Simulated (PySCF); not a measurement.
Labels have come off several samples. The candidates:

A. SMILES C=N[Si@H]([SiH3])OC(=O)[SiH3]
B. SMILES C=Cc1pcnn1C(C)C
C. `C[C@@H](F)[C@@H](C)F`

Spectrum 1. ¹³C{¹H} NMR (computed): δ 179.5 (C), 166.1 (CH), 132.9 (CH), 125.3 (CH2), 53.4 (CH), 24.9 (CH3).

Spectrum 2. ¹³C{¹H} NMR (computed): δ 189.9 (C), 175.2 (CH2).

Spectrum 3. ¹³C{¹H} NMR (computed): δ 97.2 (CH, m), 19.3 (CH3, m).

PySCF calculation with J couplings at B3LYP/pcJ-1 (spin–dipole term left out of most H,H and C,H couplings), shieldings: GIAO PBE0/pcSseg-1 and GFN2-xTB structure; a single conformation, non-relativistic Hamiltonian, no solvent model, rapidly exchanging positions averaged.

Referencing at the same level of theory: TMS for ¹³C (σref 186.93). Splittings of carbon signals by F and P are missing where no couplings were computed. One-bond C–F couplings are unscaled and too large by tens of Hz. Shifts are as computed. Against solution values, carbons near 30 ppm lie about +3 ppm off and those near 130 ppm about +5 ppm. Of 1211 compounds with measured shifts, 218 miss one by over three times the rms of a fit or turn the order of signals round; such compounds aren't used in these exercises.

Match each spectrum to its structure.

Results:

1–B, 2–A, 3–C.

- Spectrum 1 (B): 6 ¹³C signals; δC 166.1 is an aromatic CH next to a ring nitrogen; δC 132.9 is an alkene CH.
- Spectrum 2 (A): 2 ¹³C signals; δC 189.9 is a carbonyl carbon; δC 175.2 is a C=N carbon.
- Spectrum 3 (C): 2 ¹³C signals; δC 97.2 is an sp3 CH bonded to F; δC 19.3 is a methyl carbon.

Wall times: B3LYP/pcJ-1 indirect spin-spin coupling (14 atoms), 32 s; PBE0/pcSseg-1 NMR shielding (3 runs, 14 to 21 atoms), 13 s to 2.7 min each. They ran on one thread of Arm Neoverse V2 (where recorded). This isn't a like-for-like benchmark. Some hosts were shared with other jobs.
